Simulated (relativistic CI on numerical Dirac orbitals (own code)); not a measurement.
Radial parameters of No64+

Method of calculation: Dirac-Coulomb-Breit CI, KLI orbitals optimised for each configuration, QED by a radiative potential, unscaled Slater integrals (own radial code, finite nucleus).

Slater integrals F^k, G^k are unscaled and averaged over j, outside the closed core [Ar] 3d10; ζ comes from projecting the Hamiltonian with its Breit term on Σ l·s of the shell.

- 4s²4p⁶4d²: F^2(4d,4d) = 376320, F^4(4d,4d) = 256480, ζ(4d) = 327080 cm⁻¹; <r>(4d) = 0.2635, <r^2>(4d) = 0.07959 (bohr units).
- 4s²4p⁶4d4f: ζ(4d) = 326780, F^2(4d,4f) = 381580, F^4(4d,4f) = 246650, G^1(4d,4f) = 360280, G^3(4d,4f) = 257510, G^5(4d,4f) = 192040, ζ(4f) = 71900 cm⁻¹; <r>(4d) = 0.2636, <r^2>(4d) = 0.07969, <r>(4f) = 0.2401, <r^2>(4f) = 0.06483 (bohr units).
- 4s²4p⁵4d³: ζ(4p) = 2.846e+06, F^2(4d,4d) = 376280, F^4(4d,4d) = 256450, F^2(4p,4d) = 374780, G^1(4p,4d) = 458230, G^3(4p,4d) = 294200, ζ(4d) = 326360 cm⁻¹; <r>(4p) = 0.263, <r^2>(4p) = 0.07885, <r>(4d) = 0.2635, <r^2>(4d) = 0.0796 (bohr units).

Problem. Give the Racah parameters of the d shell in 4s²4p⁶4d².

Solution. B = F²/49 − 5F⁴/441 = 4772 cm⁻¹ and C = 35F⁴/441 = 20356 cm⁻¹.

Averages of the first 10 configurations, taken without configuration mixing, which lowers the lowest level and can move excited configurations by several eV; other configurations of the list can lie among them:

```tsv
Configuration	Parity	States	Average energy above the lowest level (eV)
4s²4p⁶4d²	even	45	128.9
4s²4p⁶4d4f	odd	140	505.7
4s²4p⁵4d³	odd	720	642.6
4s²4p⁵4d²4f	even	3780	1015.7
4s4p⁶4d³	even	240	1200.9
4s4p⁶4d²4f	odd	1260	1574.1
4s²4p⁶4f5s	odd	28	1719.8
4s²4p⁶4d5s	even	20	1344.2
4s²4p⁶4d5p	odd	60	1594.1
4s²4p⁶4f²	even	91	887.0
```

The run behind this took 0.96 s (wall time) on one thread of Intel Xeon 6975P-C (Granite Rapids). The host was shared with other jobs.
